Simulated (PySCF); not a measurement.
Start geometry of `C[Se]C1=CC=CC1=C1C=C1` from GFN2-xTB (Å):
```
atom  x, y, z in Å
C1     3.207   -0.570    0.227
Se2    1.428   -1.359    0.291
C3     0.399    0.206    0.005
C4     0.811    1.489   -0.161
C5    -0.348    2.315   -0.351
C6    -1.464    1.551   -0.305
C7    -1.057    0.182   -0.077
C8    -1.827   -0.900    0.041
C9    -1.992   -2.316    0.249
C10   -3.089   -1.585    0.071
H11    3.301    0.162    1.025
H12    3.923   -1.375    0.370
H13    3.353   -0.104   -0.745
H14    1.820    1.858   -0.156
H15   -0.304    3.378   -0.505
H16   -2.484    1.868   -0.412
H17   -1.538   -3.261    0.422
H18   -4.148   -1.531   -0.001
```

Problem. What comes out of this run: PySCF, PBE0-D3(BJ)/def2-SVP geometry optimisation, gas phase?

Solution. 
```
atom  x, y, z in Å
C1     2.8843   -0.3936   -0.0406
Se2    1.1244   -1.1943   -0.0008
C3     0.1137    0.3732   -0.2872
C4     0.5266    1.6697   -0.4501
C5    -0.6448    2.5046   -0.6396
C6    -1.7692    1.7321   -0.5941
C7    -1.3449    0.3596   -0.3714
C8    -2.1286   -0.7376   -0.2609
C9    -2.2943   -2.1395   -0.0745
C10   -3.3848   -1.4018   -0.2453
H11    2.9859    0.3430    0.7679
H12    3.6085   -1.2053    0.1088
H13    3.0623    0.0841   -1.0135
H14    1.5545    2.0306   -0.4415
H15   -0.6140    3.5841   -0.7939
H16   -2.8035    2.0567   -0.7016
H17   -1.8452   -3.1162    0.0925
H18   -4.4693   -1.3512   -0.3181
```

The energy falls by 0.086 eV over 8 energy and gradient evaluations, the largest force component goes from 0.0321 to 4.1e-04 Eh/bohr, and the atoms move by 0.020 Å rms after alignment. Among the bonds, C9–H17 and C10–H18 change most and about equally (+0.025 Å). Bonds longer at the end by more than 0.005 Å: 13 of 19; shorter: 4. Rotational constants go from 1408, 840.5, 528.1 to 1398, 842.4, 527.5 MHz. The orientation of the end geometry is arbitrary; only internal coordinates are fixed.

The run used 198 basis functions and 51 SCF cycles in all.

No frequency check. The numbers are those of one conformer.

Run time: the PBE0-D3(BJ)/def2-SVP geometry optimisation behind this (18 atoms in its input) needed 3.3 min of wall time on one thread of Arm Neoverse V1, with a peak memory of 1 GiB. The host was shared with other jobs, which can slow a run.
